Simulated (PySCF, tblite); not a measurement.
Isomers of C7H9OPS, one GFN2-xTB conformer each. Single-point energies are computed at PBE0/pcSseg-1 (PySCF, gas phase, no added dispersion term), electronic only.

```tsv
SMILES	GFN2-xTB relative energy (kcal/mol)
C=CC[P@@H](=O)c1cccs1	0.0
C[C@@H]1C[P@@]1(=S)c1ccco1	15.7
```

Conformers: `[CH2:1]=[CH:2][CH2:3][P@@H:4](=[O:5])[c:6]1[cH:7][cH:8][cH:9][s:10]1` with C1–C2–C3–P4 105°, C2–C3–P4–O5 59°, C3–P4–C6–C7 -129°; `[CH3:1][C@@H:2]1[CH2:3][P@@:4]1(=[S:5])[c:6]1[cH:7][cH:8][cH:9][o:10]1` with C3–P4–C6–C7 -159°.

Question: What does PBE0/pcSseg-1 give for the same structures?

Answer: 
| SMILES | PBE0/pcSseg-1 E (Eh) | PBE0/pcSseg-1 (kcal/mol) | GFN2-xTB (kcal/mol) | point group |
| --- | --- | --- | --- | --- |
| C=CC[P@@H](=O)c1cccs1 | -1086.16087 | 0.0 | 0.0 | C1 |
| C[C@@H]1C[P@@]1(=S)c1ccco1 | -1086.15157 | 5.8 | 15.7 | C1 |

Both levels put the same isomer lowest. As drawn, the lower has a P=O bond and a C=C bond outside aromatic rings, which the higher lacks; the higher has a three-membered ring, which the lower lacks.

Question: Which frontier levels, dipoles and rotational constants go with these structures?

Answer: 
| SMILES | HOMO (eV, PBE0/pcSseg-1) | LUMO (eV) | dipole (D) | A, B, C (MHz) |
| --- | --- | --- | --- | --- |
| C=CC[P@@H](=O)c1cccs1 | -7.30 | -1.24 | 3.59 | 2226, 579.2, 481.7 |
| C[C@@H]1C[P@@]1(=S)c1ccco1 | -6.29 | -0.88 | 4.25 | 1690, 732.3, 560.1 |

Question: What happens when harmonic zero-point energies from GFN2-xTB frequencies are added?

Answer: 
```csv
SMILES,ZPE (kcal/mol),electronic (kcal/mol),with ZPE (kcal/mol)
C=CC[P@@H](=O)c1cccs1,86.8,0.0,0.0
C[C@@H]1C[P@@]1(=S)c1ccco1,89.0,5.8,8.1
```

The zero-point energies span 2.2 kcal/mol. The order is unchanged.

Wall times with 19 atoms in the input, where recorded: PBE0/pcSseg-1 NMR shielding in PySCF (2 runs), 60 s to 2.3 min each. They ran on one thread of Arm Neoverse V1 (where recorded). Some hosts were shared with other jobs.
